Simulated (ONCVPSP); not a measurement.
## Cutoff test, thorium, ONCV

Th, optimised norm-conserving Vanderbilt (ONCV), made with ONCVPSP 4.0.1 (LDA (Perdew-Wang 92), scalar-relativistic). Core [Xe] 4f14 5d10, reference 6s2 6p6 6d2 (charge +2). Waves: 6s: rc 2.10 bohr, ncon 3, nbas 6, qcut 4.8 1/bohr, 2 projectors, debl 3.7 Ha; 6p: rc 2.95 bohr, ncon 3, nbas 8, qcut 4.2 1/bohr, 1 projector; 6d: rc 3.95 bohr, ncon 4, nbas 8, qcut 4.6 1/bohr, 2 projectors, debl 1 Ha; f scattering state at 0.32 Ha: rc 3.50 bohr, ncon 4, nbas 8, qcut 3.1 1/bohr, 2 projectors, debl 3.4 Ha. Local part: polynomial inside 1.50 bohr (lpopt 5, dvloc0 6 Ha). Core correction: polynomial model core, fcfact 0.5.

In the f channel the program set the typed energies aside and used -0.621, 2.779 Ha.

For each optimised wave give the share of its norm inside rc, the residual kinetic energy above qcut (Ha) and the cutoffs (Ha) for errors of 10, 1, 0.1 and 0.01 mHa per electron.

```
         wave  norm inside rc  residual KE  10 mHa  1 mHa  0.1 mHa  0.01 mHa
           6s           0.880      8.3e-05     7.3    9.4     11.9      32.4
s projector 2           0.073      4.0e-04     8.1   10.7     19.8      33.0
           6p           0.947      3.8e-07     3.4    4.5      5.3       6.2
           6d           0.885      1.9e-09     3.5    4.8      6.1       7.2
d projector 2           0.289      1.6e-09     3.8    5.1      6.2       7.1
f projector 1           0.982      7.8e-02    17.4   22.4     29.5      44.3
f projector 2           0.165      6.1e-02    12.7   27.2     32.3      47.2
```

The occupied waves need 9.4 Ha and 12 Ha for 1 and 0.1 mHa. The cutoffs count occupied waves only; projector 2 of the f channel, the hardest unoccupied one, needs 27 Ha at the loose tolerance. Note: no bound ghost flagged; GHOST(+) flagged for f at 78.7 eV, s at 81.0 eV. Its largest configuration-test error is +444 meV.

Cost: the ONCVPSP run behind this took 5.7 s on one thread (processor not recorded).
